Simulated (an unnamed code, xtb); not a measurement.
## Ranking isomers of C2H6BClMg

4 gas-phase structures of C2H6BClMg, found in a search over its isomers (lower ones may exist). Each was relaxed with GFN2-xTB; where two conformers were screened, the lower at r2SCAN-D4/def2-SVP is listed:

A. a singlet given by its coordinates
B. a singlet given by its coordinates
C. `CC[BH][Mg][Cl]`, a singlet
D. `C[B](C)[Mg][Cl]`, a singlet

B (Å):

```
atom    x (Å)    y (Å)    z (Å)
   C   1.4309   1.4207  -0.8191
   C  -0.6756   0.3331   0.4316
   B   0.6069   0.1469  -0.3226
  Cl  -2.5599   1.3655  -3.0947
  Mg  -1.2476   0.5564  -1.6105
   H   0.8890   2.3633  -0.6734
   H   2.3778   1.5123  -0.2868
   H   1.0607  -0.9329  -0.4932
   H   1.6939   1.3367  -1.8814
   H  -1.1607  -0.4968   0.9379
   H  -0.9196   1.2914   0.8895
```

Close contacts (Å): C1–B3 1.60, C2–B3 1.50, C2–Mg5 2.13, B3–Mg5 2.29, Cl4–Mg5 2.14, C1–H6 1.10, C1–H7 1.09, C1–H9 1.10, C2–H10 1.09, C2–H11 1.09, B3–H8 1.18.

A (Å):

```tsv
atom	x (Å)	y (Å)	z (Å)
C	1.5585	-0.5482	-1.7096
C	0.3284	-0.5858	-0.7968
B	1.6942	-0.6349	-0.0642
Cl	2.2763	-2.3106	0.5287
Mg	3.6065	-1.3671	-1.0365
H	5.0570	-1.4224	-1.6056
H	1.6858	0.3958	-2.2429
H	1.5784	-1.4056	-2.3983
H	-0.2885	-1.4702	-0.9103
H	-0.2721	0.3172	-0.7938
H	2.1276	0.2559	0.5916
```

Close contacts (Å): C1–C2 1.53, C1–B3 1.65, C1–Mg5 2.31, C2–B3 1.55, B3–Cl4 1.87, B3–Mg5 2.27, Cl4–Mg5 2.26, C1–H7 1.09, C1–H8 1.10, C2–H9 1.08, C2–H10 1.08, B3–H11 1.19, Mg5–H6 1.56, Mg5–H8 2.44.

Q: Estimate their order in r2SCAN-D4/def2-SVP energy at these geometries, lowest first.

A: Calculated order at r2SCAN-D4/def2-SVP: B (0.000), D (0.817), A (1.276), C (1.380) eV.

Energies above the lowest of each column, in eV:

| structure | GFN2-xTB | HF/STO-3G | r2SCAN-D4/def2-SVP |
| --- | --- | --- | --- |
| B | 0.230 | 0.000 | 0.000 |
| D | 0.626 | 0.547 | 0.817 |
| A | 0.000 | 1.926 | 1.276 |
| C | 0.594 | 1.024 | 1.380 |

r2SCAN-D4/def2-SVP puts B lowest; GFN2-xTB picks A. Some further structures that were screened fall inside this span and aren't listed. Flexible structures stand in one conformer each, not always the lowest. No reliable frequencies are at hand for these structures.

Over these structures GFN2-xTB departs from r2SCAN-D4/def2-SVP by 0.526 eV on average once a common shift is removed. The r2SCAN-D4/def2-SVP energy: about 2.4 s on a shared host (unnamed code).

Hardware for the timed runs behind this: 2 threads of Arm Neoverse V1. The machines were shared, and the unnamed code was a development build.
